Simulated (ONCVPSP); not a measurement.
**Reading a pseudo-wave (Pa)**

Columns: radius, all-electron u(r) and pseudo u(r) of the 6p shell (level -22.75 eV) of protactinium in the configuration [Xe] 4f14 5d10 5f2 6s2 6p6 6d1 7s1.75 7p0.25; PBE, scalar-relativistic, ONCV scheme, ONCVPSP 4.0.1.

| r (bohr) | all-electron | pseudo |
| --- | --- | --- |
| 0.158 | -0.0709 | 0.0125 |
| 0.315 | 0.2583 | 0.0505 |
| 0.473 | -0.2554 | 0.1163 |
| 0.630 | -0.4602 | 0.2092 |
| 0.788 | -0.2615 | 0.3262 |
| 0.945 | 0.0894 | 0.4566 |
| 1.102 | 0.4189 | 0.5869 |
| 1.260 | 0.6605 | 0.7020 |
| 1.418 | 0.8037 | 0.7871 |
| 1.575 | 0.8643 | 0.8333 |
| 1.732 | 0.8650 | 0.8399 |
| 1.890 | 0.8256 | 0.8113 |
| 2.047 | 0.7628 | 0.7568 |
| 2.205 | 0.6877 | 0.6861 |
| 2.362 | 0.6096 | 0.6094 |
| 2.520 | 0.5328 | 0.5327 |
| 2.678 | 0.4608 | 0.4607 |
| 2.835 | 0.3957 | 0.3956 |
| 2.992 | 0.3376 | 0.3376 |
| 3.150 | 0.2864 | 0.2863 |
| 3.308 | 0.2419 | 0.2418 |
| 3.465 | 0.2038 | 0.2038 |
| 3.622 | 0.1713 | 0.1713 |
| 3.780 | 0.1434 | 0.1434 |
| 3.938 | 0.1198 | 0.1198 |
| 4.095 | 0.1000 | 0.1000 |

**Question.** How many radial nodes do the two functions have?

**Answer.** The all-electron 6p function has n − l − 1 = 4 (the table is too coarse to show those close to the nucleus); the pseudo-wave has 0, since the states of the same l below it are removed with the core.

**Question.** At about which radius was the pseudo-wave matched?

**Answer.** 2.55 bohr. The columns agree to 0.0005 from 2.36 bohr on; several derivatives are matched, so the curves merge somewhat inside the radius.

**Question.** Is the pseudo-wave norm-conserving?

**Answer.** Yes: the ONCV scheme keeps the norm inside the radius equal to the all-electron one, which fixes the energy derivative of the logarithmic derivative at the level.

Time and hardware: the ONCVPSP run behind this took 7.6 s on one thread (processor not recorded).
